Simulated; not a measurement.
Total energies of CH2GeO2 (`O=[C]1[O][GeH2]1`).

```csv
atom,x (Å),y (Å),z (Å)
O1,0.161,-1.436,-1.811
C2,-0.119,-0.727,-0.914
O3,-1.163,-0.270,-0.322
Ge4,0.438,0.456,0.568
H5,0.330,1.983,0.449
H6,0.353,-0.006,2.030
```

Total charge 0; spin multiplicity 1. Correlated methods include outer-core shells of Ge, which these sets cover unevenly. Scalar relativity is left out up to krypton. All single points use the PBE0-D4/def2-TZVP geometry. Basis def2-TZVPP.

RPA on PBE orbitals: Hartree–Fock energy of these orbitals -2264.08334 Eh, correlation -1.33229 Eh (frozen core).

| functional | energy without D4 (Eh) | D4 term (kJ/mol) |
| --- | --- | --- |
| LDA (SPW92) | -2262.24253 | – |
| PBE | -2266.30418 | -10.2 |
| BLYP | -2266.84615 | -23.0 |
| r2SCAN | -2266.71148 | -2.3 |
| B97M-V | -2266.37943 | – |
| PBE0 | -2266.34174 | -8.5 |
| r2SCAN0 | -2266.65175 | -2.7 |
| HSE06 (plane-wave form) | -2266.33415 | -7.9 |
| BHLYP | -2266.67893 | -13.0 |
| CAM-B3LYP | -2266.85809 | -8.6 |
| LC-ωPBE | -2266.40764 | – |
| ωB97X-V | -2266.54945 | – |
| B2PLYP | -2266.31499 | – |
| PBE-QIDH | -2265.97903 | – |

**Question.** Give the same for revPBE, B3LYP, r2SCANh, ωB97M-V. (Estimate.)

**Answer.** The calculation gave: 
```tsv
functional	energy without D4 (Eh)	D4 term (kJ/mol)
revPBE	-2266.60436	-31.9
B3LYP	-2266.85558	-16.7
r2SCANh	-2266.68688	-2.5
ωB97M-V	-2266.63627	–
```

B3LYP takes the VWN-RPA correlation (the form of Gaussian; ORCA's B3LYP/G). HSE06 is the plane-wave form, built on full-range PBE exchange. The double hybrids freeze the cores in their second-order part.

LC-ωPBE has ω = 0.4 bohr⁻¹.

Wall-clock times of runs on this molecule (6 atoms): LC-wPBE/def2-TZVPP single point, 5.5 s; PBE0-D4/def2-TZVPP single point, 6 s; B97M-V/def2-TZVPP single point, 12 s; wB97M-V/def2-TZVPP single point, 18 s; PBE0-D4/def2-TZVP relaxation, 68 s; PBE0-D4/def2-TZVP vibrational analysis, 3.4 min. They ran on 2 threads of Intel Xeon at 2.5 GHz. The hosts were shared, so the times are rough. The program was a development build.
